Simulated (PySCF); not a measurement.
# Telling isomers of C4H5N3 apart by NMR

Level of theory: spin–spin couplings from B3LYP/pcJ-1 (spin–dipole term left out of most H,H and C,H couplings), PBE0/pcSseg-1 with gauge-including orbitals, GFN2-xTB geometry, in PySCF 2.14.0 with density-fitted response routines (fast rotation and ring inversion assumed for equivalent nuclei, one conformer, non-relativistic Hamiltonian, isolated molecule).

Referencing at the same level of theory: ¹H (31.72 ppm) and ¹³C (186.93 ppm) against TMS. Multiplet labels drop J under 1 Hz and among equivalent protons, and merge close values. Unscaled 3J(H,H) run several per cent high. Where no couplings were computed, multiplicities follow the n + 1 count of equivalent neighbours, and m marks all less simple cases (inequivalent or close neighbours, rings, F or P nearby). Shifts are as computed. Against solution values, carbons near 30 ppm lie about +3 ppm off and those near 130 ppm about +5 ppm. Of 1309 compounds with measured shifts, 239 miss one by over three times the rms of a fit or turn the order of signals round; such compounds aren't used in these exercises. OH and NH positions are gas-phase values without hydrogen bonding to other molecules.

(1) Tabulate the signals of `C=Cn1nccn1`, `C=Cc1ncn[nH]1`, `Nc1ccnnc1` and their relative energies.

(2) What is the quickest way to tell C=Cn1nccn1 from Nc1ccnnc1?

(3) What is the quickest way to tell C=Cc1ncn[nH]1 from Nc1ccnnc1?

(4) What is the quickest way to tell C=Cn1nccn1 from C=Cc1ncn[nH]1?

Results:

(1) 
```json
{"SMILES": "C=Cn1nccn1", "carbon types": "3×CH 1×CH2", "δC": "139.8, 139.7, 109.8", "δH": "7.75 (s, 2H), 7.50 (dd, 1H), 6.57 (dd, 1H), 5.34 (dd, 1H)", "E rel. (kcal/mol)": "17.4"}
{"SMILES": "C=Cc1ncn[nH]1", "carbon types": "1×C 2×CH 1×CH2", "δC": "158.2, 156.2, 130.9, 127.5", "δH": "9.65 (br s, 1H), 7.96 (s, 1H), 7.23 (d, 1H), 6.60 (dd, 1H), 5.95 (d, 1H)", "E rel. (kcal/mol)": "0.0"}
{"SMILES": "Nc1ccnnc1", "carbon types": "1×C 3×CH", "δC": "153.7, 147.0, 142.3, 110.6", "δH": "9.02 (d, 1H), 8.90 (s, 1H), 6.45 (d, 1H), 3.58 (br s, 2H)", "E rel. (kcal/mol)": "5.8"}
```

Energies are electronic energies at PBE0/pcSseg-1 on these geometries, without zero-point or thermal terms, each for the one conformer computed, which needn't be the lowest.

(2) Count the carbon signals: 3 against 4. The first has a terminal =CH2 carbon at 109.8 ppm, the second an aromatic carbon bearing nitrogen (C) at 147.0 ppm. Their most deshielded carbons lie at 139.8 and 153.7 ppm. In the proton spectra the most deshielded non-exchanging signals are 7.75 (s, 2H) and 9.02 (d, 1H).

(3) Both give the same number of carbon signals, but DEPT or the intensities differ. The first has a terminal =CH2 carbon at 130.9 ppm, the second an aromatic CH at 110.6 ppm. Their most deshielded carbons lie at 158.2 and 153.7 ppm. In the proton spectra the most deshielded non-exchanging signals are 7.96 (s, 1H) and 9.02 (d, 1H).

(4) Count the carbon signals: 3 against 4. The first has a terminal =CH2 carbon at 109.8 ppm, the second a substituted aromatic carbon next to a ring nitrogen (C) at 158.2 ppm. Their most deshielded carbons lie at 139.8 and 158.2 ppm.

Wall-clock times with 12 atoms in the input: PBE0/pcSseg-1 NMR shielding (3 runs), 18 to 49 s each; B3LYP/pcJ-1 indirect spin-spin coupling (2 runs), 58 to 95 s each. They ran on one thread of Arm Neoverse V1 or Intel Xeon 6975P-C (where recorded). This isn't a like-for-like benchmark. Some hosts were shared with other jobs.
